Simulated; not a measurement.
One change: `F[Si](F)([SiH3])Cl` becomes `F[Si]([SiH3])([SiH3])Cl`.

PBE0-D4/def2-TZVP geometries, multiplicity 1.

```tsv
property	`F[Si](F)([SiH3])Cl`
HOMO energy (PBE/def2-TZVPP) / eV	-7.75
HOMO energy (ωB97M-V/def2-TZVPP) / eV	-11.07
zero-point energy (PBE0-D4/def2-TZVP) / kJ/mol	86.8
HOMO–LUMO gap (PBE0/def2-TZVPP) / eV	8.59
LUMO energy (PBE0/def2-TZVPP) / eV	-0.43
LUMO energy (PBE/def2-TZVPP) / eV	-1.28
```

(1) Give the same properties after the change, and the shifts. (Estimate.)

Results:

(1) Computed: 
```csv
property,`F[Si]([SiH3])([SiH3])Cl`,shift
HOMO energy (PBE/def2-TZVPP) / eV,-6.67,1.08
HOMO energy (ωB97M-V/def2-TZVPP) / eV,-9.74,1.33
zero-point energy (PBE0-D4/def2-TZVP) / kJ/mol,143.8,57.0
HOMO–LUMO gap (PBE0/def2-TZVPP) / eV,6.80,-1.79
LUMO energy (PBE0/def2-TZVPP) / eV,-1.00,-0.57
LUMO energy (PBE/def2-TZVPP) / eV,-1.81,-0.53
```

With PBE0 the HOMO rises by 1.22 eV and the LUMO falls by 0.57 eV, so the gap narrows by about 1.79 eV. PBE moves the HOMO by 1.08 eV and ωB97M-V by 1.33 eV. The zero-point energy changes by 57.0 kJ/mol with +9 modes.

Wall-clock times of runs on species here (8 to 11 atoms): PBE0-D4/def2-TZVPP single point (2 runs), 1.7 to 3 s each; PBE0-D4/def2-TZVP vibrational analysis (2 runs), 77 s to 1.8 min each. They ran on 4 threads of AMD EPYC 9R45 or Arm Neoverse V1. The hosts were shared with other jobs. The program was a development build.
